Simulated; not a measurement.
`[CH3][Zn][TeH]` + PH₃ → `P[TeH]` + `[CH3][ZnH]`  (ligand exchange at a Te–Zn bond)

Computed with an electronic-structure code on PBE0-D4/def2-TZVP structures; ΔE is electronic, products minus reactants. CCSD(T)/CBS adds triple-zeta CCSD(T) − MP2 to the extrapolated MP2 energy (def2 sets, frozen cores). This one scheme is used for every species. Functionals use def2-TZVPP. def2 core potentials past Kr. For Te outer-core shells are correlated without core-valence functions, which leaves a few kJ/mol of doubt a bond. Scalar relativity is left out up to krypton.

```json
{"species": "`[CH3][Zn][TeH]`", "PBE0-D4 energy (Eh)": "-2087.69419"}
{"species": "PH₃", "PBE0-D4 energy (Eh)": "-343.01773"}
{"species": "`P[TeH]`", "PBE0-D4 energy (Eh)": "-611.07438"}
{"species": "`[CH3][ZnH]`", "PBE0-D4 energy (Eh)": "-1819.60166"}
```

(1) Work out ΔE.

Largest T1 diagnostic among the species: 0.014.

## Answers

(1) ΔE = (-611.07438) + (-1819.60166) − (-2087.69419) − (-343.01773) = 0.03588 Eh = +94.2 kJ/mol. CCSD(T)/CBS gives +102.3 kJ/mol.

From BLYP to BHLYP (50 % exact exchange), in def2-TZVPP and without D4, ΔE moves by +13.9 kJ/mol. Leaving LDA and LC-ωPBE aside and taking each functional with its dispersion term where it has one, the values, not all of them listed here, spread over 19.1 kJ/mol, from revPBE-D4 to BHLYP-D4.

Wall-clock times of runs on species here (4 to 7 atoms): revPBE-D4/def2-TZVPP single point (4 runs), 0.55 to 1.2 s each; PBE0-D4/def2-TZVP vibrational analysis (4 runs), 8.5 to 60 s each. They ran on 2 to 4 threads of Arm Neoverse V1 or Arm Neoverse V2 (where recorded). Some hosts were shared, and the program was a development build.
